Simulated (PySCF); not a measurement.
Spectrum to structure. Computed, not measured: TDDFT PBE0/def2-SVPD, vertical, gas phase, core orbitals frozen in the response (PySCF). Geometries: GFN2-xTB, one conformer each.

```csv
state,ν̃ (cm⁻¹),f,"main configurations (H = HOMO, L = LUMO)"
S1,52420,0.027,"H-1→L (53%), H→L (43%)"
S2,55830,0.051,"H→L+1 (61%), H-1→L+1 (27%)"
S3,56340,0.0087,"H→L (44%), H-1→L (32%), H-2→L (20%)"
S4,57550,0.0024,"H-2→L (72%), H→L (11%)"
S5,58980,0.0039,"H→L+2 (67%), H-1→L+2 (15%)"
S6,60140,0.014,H-3→L+1 (80%)
S7,60290,0.176,"H-1→L+1 (55%), H→L+1 (16%)"
S8,60550,0.091,"H-1→L+2 (22%), H→L+3 (12%), H-3→L (11%)"
```

Question: Which structure fits?
A. `C=CO[SiH](CCl)CCl`
B. `C#C[Si@@H](Cl)SC(C)=S`
C. `FC1=CC=C[Si@]1(F)Cl`
D. `C=CCO[Si@H](Cl)CCl`

Answer: D. Its S1, at 6.50 eV, is the highest among the candidates; the nearest of the others has S1 at 6.13 eV. S1 is HOMO-1→LUMO (53%), HOMO→LUMO (43%). Löwdin shares by element: HOMO carbon 65% or more, oxygen 8% (atoms not listed hold the other 28%); LUMO chlorine 54%, carbon 19% or more, silicon 12% (atoms not listed hold the other 15%). At the same level the other candidates give, for their lowest levels:
- `C=CO[SiH](CCl)CCl`: 6.13 eV (f 0.021); 6.50 eV (f 0.004); 6.67 eV (f 0.033); 6.71 eV (f 0.085); 6.86 eV (f 0.060); T1 4.39 eV; HOMO -7.36, LUMO -0.18 eV
- `FC1=CC=C[Si@]1(F)Cl`: 3.72 eV (f 0.037); 4.95 eV (f 0.001); 5.90 eV (f 0.000); 6.46 eV (f 0.046); 6.64 eV (f 0.012); T1 2.18 eV; HOMO -7.05, LUMO -2.36 eV
- `C#C[Si@@H](Cl)SC(C)=S`: 2.83 eV (f 0.000); 4.46 eV (f 0.054); 4.65 eV (f 0.070); 5.11 eV (f 0.027); 5.15 eV (f 0.009); T1 2.42 eV; HOMO -6.72, LUMO -2.23 eV

Shape of the structure used: `[CH2:1]=[CH:2][CH2:3][O:4][Si@H:5]([Cl:6])[CH2:7][Cl:8]`: C1–C2–C3–O4 139°, C2–C3–O4–Si5 -153°, C3–O4–Si5–Cl6 175°, O4–Si5–C7–Cl8 -69°.
Triplets come from the Tamm–Dancoff approximation.

Time and hardware: 4 timed runs behind this (TDDFT PBE0/def2-SVPD; inputs of 11 to 16 atoms) took 26 s to 1.8 min of wall time each, on one thread of Arm Neoverse N1 or Arm Neoverse V1. The hosts were shared with other jobs, which can slow a run.
